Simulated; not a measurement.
The gradient vanishes at this geometry of SiH5 (point group C4v).

```xyz
6

Si     0.0000     0.0000     0.0441
H      0.0000     0.0000     1.5517
H      1.5213     0.0000    -0.3989
H      0.0000     1.5213    -0.3989
H     -1.5213     0.0000    -0.3989
H      0.0000    -1.5213    -0.3989
```
Charge 0, spin multiplicity 2.

### Question
Is this stationary point a minimum or a saddle point for PBE/6-31G, unrestricted? Give the evidence from the Hessian.

### Answer
First-order saddle, 460i cm⁻¹. Vibrational wavenumbers (cm⁻¹): 460i, 501, 501, 758, 864, 864, 1082, 1460, 1733, 1733, 1852, 2161. The lowest imaginary mode moves mainly H4, H3, H6, H5. Stepping along it and relaxing lowers the energy by 2.61 kcal/mol: the bonds are kept, in a shape that is trigonal bipyramidal (that point against this one: H–Si 1.53/1.63 against 1.51/1.58 Å; sorted bond angles differing by up to 32°), and the point group is then D3h (minimum). At the final point <S²> = 0.76.
